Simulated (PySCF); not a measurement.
## Removing the step error of a finite difference

System: C6H14Si (SMILES C=CC[Si](C)(C)C), singlet, geometry from GFN2-xTB, atoms displaced at random by about 0.03 Å a coordinate. Level: HF/STO-3G, gradient (PySCF). Sums are taken with unrounded values, so a last digit can differ.

Central differences of the energy along z of atom 12 gave a gradient component of -0.018829 Eh/bohr at step 0.05 and -0.017958 Eh/bohr at step 0.2 (atomic units).

Question: Extrapolate to zero step.

Answer: The leading error of a symmetric difference goes as h², so A(h) = A0 + c h². Then c = (-0.017958 - (-0.018829))/(0.2² - 0.05²) = 0.0232 (atomic units) and A0 = -0.018829 - c × 0.05² = -0.018887 Eh/bohr. The analytic value from the same program and level is -0.018888 Eh/bohr: the smaller step missed it by 0.000059, the extrapolation by 0.000001.
